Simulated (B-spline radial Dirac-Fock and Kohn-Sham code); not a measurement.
**EELS cross sections of the Rn M5 (3d5/2) edge**

System: neutral radon, [Xe] 4f14 5d10 6s2 6p6. The computed values come from a B-spline atomic structure program: the first Born approximation with generalised oscillator strengths from a Dirac-Hartree-Slater potential (longitudinal and transverse terms; continuum final states only, so no white lines or fine structure). The edge is taken at 2892.0 eV (tabulated value).

Input file task.json (cfg lists n, l and occupation; rrms is the nuclear radius in fm):

```json
{"items": [{
  "Z": 86,
  "q": 0,
  "cfg": [[1, 0, 2], [2, 0, 2], [2, 1, 6], [3, 0, 2], [3, 1, 6], [3, 2, 10], [4, 0, 2], [4, 1, 6], [4, 2, 10], [4, 3, 14], [5, 0, 2], [5, 1, 6], [5, 2, 10], [6, 0, 2], [6, 1, 6]],
  "A": 222,
  "rrms": 5.6915,
  "do": "eels",
  "beams": [[60, 50], [80, 100], [100, 10], [100, 50], [100, 100], [120, 5], [120, 50], [120, 100], [200, 5], [200, 20], [200, 50], [200, 100], [300, 10], [300, 20]],
  "edges": {"M5": 2892.0}
}]}
```

Command: `python xray2_run.py task.json out`

Partial cross sections σ(β, Δ) in barn, integrated over a window Δ above the edge and up to the collection semi-angle β, for parallel illumination:

```
E₀ (kV)  β (mrad)  Δ = 25 eV  Δ = 50 eV  Δ = 100 eV  Δ = 200 eV  Δ = 300 eV
     60        50       65.4        128         232         413         570
     80       100       99.3        194         355         641         894
    100        10       9.81       19.1        34.4        60.5        82.5
    100        50       67.0        131         238         427         592
    100       100       92.6        181         331         598         837
    120         5       3.34       6.51        11.7        20.5        27.9
    120        50          ?          ?           ?           ?           ?
    120       100       87.0        170         312         563         788
    200         5       5.86       11.4        20.5        36.0        49.0
    200        20       36.3       71.0         129         230         317
    200        50       62.4        122         223         401         559
    200       100       73.0        143         262         475         666
    300        10       22.9       44.7        80.9         144         198
    300        20       40.1       78.4         143         255         353
```

Question: Give the row for 120 kV and 50 mrad.

Answer: 66.2 b for 25 eV, 129 b for 50 eV, 236 b for 100 eV, 423 b for 200 eV, 587 b for 300 eV.
